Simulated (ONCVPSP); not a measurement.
## Plane-wave convergence, ONCV potential for aluminium (Al)

ONCVPSP 4.0.1 input, shortened (lines: element, Z, core and valence counts, functional; n l f; lmax; l rc ep ncon nbas qcut; lloc lpopt rc5 dvloc0; l nproj debl; icmod fcfact rcfact), PBEsol, scalar-relativistic:

```
  Al 13.00    1    2  -116133      upf
    1    0    2.00
    2    0    2.00
    2    1    6.00
    1
    0    0.55    0.00    4    8    9.90
    1    1.10    0.00    3    6   10.40
    4    5    0.55    6.00
    0    2    1.80
    1    1    1.30
    4    0.35    0.00
```

In the s channel the program set the typed energies aside and used -5.228, 0.250 Ha.

Question: For each optimised wave give the share of its norm inside rc, the residual kinetic energy above qcut (Ha) and the cutoffs (Ha) for errors of 10, 1, 0.1 and 0.01 mHa per electron.

Answer:

```csv
wave,norm inside rc,residual KE,10 mHa,1 mHa,0.1 mHa,0.01 mHa
2s,0.448,4.9e-02,222.8,539.5,626.1,969.0
s projector 2,0.010,2.1e-03,13.0,60.5,262.2,725.1
2p,0.932,2.9e-04,42.3,49.7,95.8,not reached
```

The occupied waves need 539 Ha and 626 Ha for 1 and 0.1 mHa. Rows with under 1 % of the norm inside rc give no meaningful cutoff. 4 of 4 tests not solved or not reliable.

Cost: the ONCVPSP run behind this took 3.3 s of wall time on one thread (processor not recorded).
